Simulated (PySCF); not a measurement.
Question: Write a Z-matrix for `C=CO[SiH2]C1CCC1` as optimised with PBE0-D3(BJ)/def2-SVP.

Answer: 
Z-matrix in Å and degrees, rows numbered from 1:
```
C 
C   1  1.3361
O   2  1.3455  1  126.99
Si  3  1.6884  2  127.33  1    -0.72
C   4  1.8654  3  106.11  2  -179.55
C   5  1.5528  4  113.41  3   164.03
C   6  1.5406  5   88.83  4   -99.91
C   7  1.5403  6   89.23  5   -16.19
H   1  1.0937  2  122.67  3    -0.05
H   1  1.0905  2  119.52  3  -179.97
H   2  1.0961  1  121.28  3   179.93
H   4  1.4967  3  109.05  2   -59.43
H   4  1.4952  3  109.68  2    59.62
H   5  1.1025  4  108.22  3   -66.00
H   6  1.1007  5  111.48  4   146.46
H   6  1.1030  5  118.38  4    20.81
H   7  1.1007  6  111.79  5    97.12
H   7  1.1001  6  117.42  5  -137.12
H   8  1.1009  5  111.33  4  -147.53
H   8  1.1014  5  117.92  4   -22.18
```

Si4 (oxygen-bound silicon) is tetrahedral (angles from 106.1° to 111.7°). The 4-membered ring C5–C6–C7–C8 has internal angles of 88.4° to 89.2°; it is puckered, 0.11 Å rms from its mean plane, widest ring torsion 16°. The 5 C–C bonds span 1.336 Å (C1=C2, drawn double) to 1.553 Å (C5–C6, drawn single), a spread of 0.217 Å. Of the pairs four or more bonds apart, Si4···H9 is among the closest relative to their van der Waals radii: 2.89 Å, 88 % of the sum of Bondi's values.

Computed with PBE0-D3(BJ)/def2-SVP geometry optimisation, gas phase (PySCF 2.14.0).

Point group: C1 (no symmetry element, even within 0.4 Å). PBE0-D3(BJ)/def2-SVP frequencies: not computed here. One conformer, not necessarily the lowest (C1–C2–O3–Si4 -1°, C2–O3–Si4–C5 180°, O3–Si4–C5–C6 164°, Si4–C5–C6–C7 -100°, C5–C6–C7–C8 -16°, C6–C7–C8–C5 16°, Si4–C5–C8–C7 99°).

Timing: the PBE0-D3(BJ)/def2-SVP geometry optimisation behind this (20 atoms in its input) took 5.7 min on one thread of Arm Neoverse N1, with a peak memory of 0.74 GiB. The host was shared with other jobs.
